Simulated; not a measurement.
Starting geometry of a relaxation: HfH(OH)3, start shape: square pyramidal with the centre at the apex.

```xyz
8

Hf    -0.0929    -0.3181     1.0523
O      2.1290    -0.3181     0.0162
H      2.8721    -0.3181     0.6397
O     -0.0929     1.9038     0.0162
H     -0.0929     1.9038    -0.9538
O     -2.3148    -0.3181     0.0162
H     -2.3148    -0.3181    -0.9538
H     -0.0929    -2.2173     0.1667
```
Charge 0, spin multiplicity 1.

Question: Does this structure survive relaxation with PBE0/def2-TZVP with def2 ECPs, restricted, and what comes out?

Answer: After 21 energy evaluations the energy has fallen by 185.8 kcal/mol and the intended bonds are there, in a shape that is tetrahedral. The end point (C3): not proven a minimum (small imaginary modes left: 27i cm⁻¹).

Final distances Hf1–O2 1.920 Å, Hf1–O4 1.920 Å, Hf1–O6 1.920 Å, Hf1–H8 1.862 Å; angles at Hf1 105, 105, 105, 113, 113, 113°.

Spin–orbit coupling is left out, which matters for heavy atoms. Bonds are judged by distance (1.2 times the sum of covalent radii, 1.32 for bridging hydrogen, 1.5 where pieces are held stiffly; atoms across a flat four-ring of two O, N, S or halogen bridges, and doubly bridged s-block atoms, are not joined).
